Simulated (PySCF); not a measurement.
ClCrO2, charge +1, quintet, geometry from GFN2-xTB of the parent state (such geometries of metal compounds can be far from the true shape) (the multiplicity is a formal guess); R2SCAN/3-21G run with PySCF.

The PySCF input:
```python
from pyscf import gto, scf, dft

mol = gto.M(
    atom='''
Cr    0.305513   -0.017344    0.394400
O     1.498973   -0.688490   -0.324764
O    -0.542848   -0.992678    1.243510
Cl   -0.881254    0.815624   -0.989151
''',
    basis='3-21g',
    charge=1,
    spin=4,
    verbose=4,
)

mf = dft.ROKS(mol)
mf.xc = 'r2scan'
mf.kernel()
```

Q: Write the output that PySCF gives for this input, abridged.

A: 
```
PySCF version 2.14.0

[INPUT] verbose = 4
[INPUT] num. atoms = 4
[INPUT] num. electrons = 56
[INPUT] charge = 1
[INPUT] spin (= nelec alpha-beta = 2S) = 4
[INPUT] symmetry False subgroup None
[INPUT] Mole.unit = angstrom
[INPUT] Symbol           X                Y                Z      unit          X                Y                Z       unit  Magmom
[...]
nuclear repulsion = 301.935452100623
number of shells = 28
number of NR pGTOs = 111
number of NR cGTOs = 58
basis = 3-21g
ecp = {}

******** <class 'pyscf.dft.roks.ROKS'> ********
method = ROKS
initial guess = minao
damping factor = 0
level_shift factor = 0
DIIS = <class 'pyscf.scf.diis.CDIIS'>
diis_start_cycle = 1
diis_space = 8
diis_damp = 0
SCF conv_tol = 1e-09
SCF conv_tol_grad = None
SCF max_cycles = 50
direct_scf = True
direct_scf_tol = 1e-13
num. doubly occ = 26  num. singly occ = 4
XC library pyscf.dft.libxc version 7.1.2
    S. Lehtola, C. Steigemann, M. J. T. Oliveira, and M. A. L. Marques,  SoftwareX 7, 1–5 (2018)
XC functionals = r2scan
    J. W. Furness, A. D. Kaplan, J. Ning, J. P. Perdew, and J. Sun,  J. Phys. Chem. Lett. 11, 8208–8215 (2020)
    J. W. Furness, A. D. Kaplan, J. Ning, J. P. Perdew, and J. Sun,  J. Phys. Chem. Lett. 11, 9248–9248 (2020)
    J. W. Furness, A. D. Kaplan, J. Ning, J. P. Perdew, and J. Sun,  J. Phys. Chem. Lett. 11, 8208–8215 (2020)
    J. W. Furness, A. D. Kaplan, J. Ning, J. P. Perdew, and J. Sun,  J. Phys. Chem. Lett. 11, 9248–9248 (2020)
radial grids:
    Treutler-Ahlrichs [JCP 102, 346 (1995); DOI:10.1063/1.469408] (M4) radial grids

becke partition: Becke, JCP 88, 2547 (1988); DOI:10.1063/1.454033
pruning grids: <function nwchem_prune>
grids dens level: 3
symmetrized grids: False
atomic radii adjust function: <function treutler_atomic_radii_adjust>
small_rho_cutoff = 0
Set gradient conv threshold to 3.16228e-05
tot grids = 67952
init E= -1646.15391492384
[...]
cycle= 1 E= -1645.75985925154  delta_E= 0.394  |g|= 1.09  |ddm|= 2.15
[...]
cycle= 2 E= -1643.43782488725  delta_E= 2.32  |g|=  2.5  |ddm|= 4.06

WARN: HOMO -0.416708799178112 >= LUMO -0.443183103519257

cycle= 3 E= -1645.82884905237  delta_E= -2.39  |g|= 1.21  |ddm|=  3.7

WARN: HOMO -0.360820371128161 >= LUMO -0.375897937666155

cycle= 4 E= -1646.08627919728  delta_E= -0.257  |g|= 0.698  |ddm|= 0.741

WARN: HOMO -0.385742865885637 >= LUMO -0.558189470034215

cycle= 5 E= -1645.83983984453  delta_E= 0.246  |g|= 0.939  |ddm|= 1.61

WARN: HOMO -0.116539917645266 >= LUMO -0.403274621725248

[...]
[...]
cycle= 28 E= -1645.75215691006  delta_E= -0.0537  |g|= 1.28  |ddm|= 1.94

WARN: HOMO -0.241516516322794 >= LUMO -0.606977405604937

cycle= 29 E= -1645.72391494719  delta_E= 0.0282  |g|= 0.457  |ddm|= 1.64
[...]
cycle= 30 E= -1645.75753770375  delta_E= -0.0336  |g|=  1.3  |ddm|= 1.66

WARN: HOMO -0.241023007510552 >= LUMO -0.607150692656077

cycle= 31 E= -1645.74853832404  delta_E= 0.009  |g|= 0.445  |ddm|= 1.65
[...]
cycle= 32 E= -1645.7651388659  delta_E= -0.0166  |g|= 1.29  |ddm|= 1.65

WARN: HOMO -0.241949578930423 >= LUMO -0.606262784970264

cycle= 33 E= -1645.76451343708  delta_E= 0.000625  |g|= 0.341  |ddm|= 1.64
[...]
cycle= 34 E= -1645.69551265382  delta_E= 0.069  |g|= 1.36  |ddm|= 1.95

WARN: HOMO -0.233986993996294 >= LUMO -0.597911826464382

cycle= 35 E= -1645.58016546878  delta_E= 0.115  |g|= 0.962  |ddm|= 1.63
[...]
cycle= 36 E= -1645.69797957264  delta_E= -0.118  |g|= 1.36  |ddm|= 1.82

WARN: HOMO -0.237170281590274 >= LUMO -0.598652130838481

cycle= 37 E= -1645.7651680734  delta_E= -0.0672  |g|= 0.385  |ddm|= 1.65
[...]
cycle= 38 E= -1645.57624043342  delta_E= 0.189  |g|=  1.6  |ddm|= 1.94

WARN: HOMO -0.241447197209502 >= LUMO -0.609802907561953

cycle= 39 E= -1645.74574113325  delta_E= -0.17  |g|= 0.433  |ddm|= 1.71
[...]
cycle= 40 E= -1645.73110147838  delta_E= 0.0146  |g|= 1.34  |ddm|= 1.95

WARN: HOMO -0.23785429889161 >= LUMO -0.608152558811356

cycle= 41 E= -1645.80369729572  delta_E= -0.0726  |g|= 0.126  |ddm|= 1.64
[...]
cycle= 42 E= -1645.68667156653  delta_E= 0.117  |g|= 1.46  |ddm|= 1.94

WARN: HOMO -0.242974154107413 >= LUMO -0.603948036143726

cycle= 43 E= -1645.60541686676  delta_E= 0.0813  |g|= 0.756  |ddm|= 1.65
[...]
cycle= 44 E= -1645.65100768853  delta_E= -0.0456  |g|= 1.51  |ddm|= 1.65

WARN: HOMO -0.243873771273851 >= LUMO -0.603249687740439

cycle= 45 E= -1645.47256583619  delta_E= 0.178  |g|= 0.964  |ddm|= 1.65
[...]
cycle= 46 E= -1645.63081221812  delta_E= -0.158  |g|= 1.44  |ddm|= 1.86

WARN: HOMO -0.24665039824221 >= LUMO -0.606107749468267

cycle= 47 E= -1645.6033236915  delta_E= 0.0275  |g|= 0.922  |ddm|=  1.7
[...]
cycle= 48 E= -1645.7443259179  delta_E= -0.141  |g|= 1.35  |ddm|= 1.66

WARN: HOMO -0.242785029132982 >= LUMO -0.60758529019732

cycle= 49 E= -1645.77192191063  delta_E= -0.0276  |g|= 0.372  |ddm|= 1.65
[...]
cycle= 50 E= -1645.72863571938  delta_E= 0.0433  |g|= 1.32  |ddm|= 1.95
SCF not converged.
SCF energy = -1645.72863571938
```

The run did not converge; its last values are not results.
